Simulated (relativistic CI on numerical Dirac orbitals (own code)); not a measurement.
These numbers are calculated, not measured: Dirac-Coulomb-Breit CI, orbitals from a KLI potential per configuration, model QED (radiative potential, 1s self-energy scaled to tabulated hydrogen-like ionisation energies up to Z = 110 and extrapolated), unscaled Slater integrals (own radial code, finite nucleus).

CI space (outside the closed core [Ne]): 3s2, 3s 3p, 3p2, 3s 3d, 3d2, 3p 3d, 3p 4s, 3s 4s, 3d 4s, 3s 4p, 3s 4d, 3s 4f, 3s 5s, 3s 5p, 4s2, 3s 5d, 3s 5f, 3s 5g, 3s 6s, 3s 6p, 3s 6d. Levels of other configurations are missing.

At this charge energies of transitions that change n are usually good to better than 1 %, and those within a shell (Δn = 0) to a few per cent.

Outline of the computed level scheme of Fl CIII. Lowest level of each configuration: 3s2 1S_0 at 0.0 eV; 3s 3p 3P°_0 at 269.0 eV; 3p2 3P_0 at 642.8 eV; 3s 3d 3D_1 at 4025.1 eV; 3p 3d 3F°_2 at 4309.3 eV; 3d2 3F_2 at 8076.8 eV; 3s 4s 3S_1 at 9945.6 eV; 3s 4p 3P°_0 at 10084.8 eV; 3p 4s 3P°_0 at 10263.9 eV.

Some strong electric-dipole decays among the lowest 43 levels: 3s 4s 1S_0 → 3s 3p 1P°_1 (5.5e+14 s⁻¹); 3p 4s 3P°_0 → 3p2 3P_1 (5.4e+14 s⁻¹); 3s 4s 3S_1 → 3s 3p 3P°_2 (4.6e+14 s⁻¹); 3s 4p 3P°_1 → 3s2 1S_0 (4.1e+14 s⁻¹); 3p2 1S_0 → 3s 3p 1P°_1 (3.6e+14 s⁻¹); 3s 3d 3D_2 → 3s 3p 3P°_1 (3.1e+14 s⁻¹); 3p 3d 3F°_3 → 3s 3d 3D_2 (3.1e+14 s⁻¹); 3p 4s 3P°_1 → 3p2 1D_2 (2.9e+14 s⁻¹).

LS names give the leading component of a level, which can be under half, so a name can repeat, a term be missing and a line seem to break the LS rules.

The calculation behind this took 1.1 s of wall time on one thread (processor not recorded).
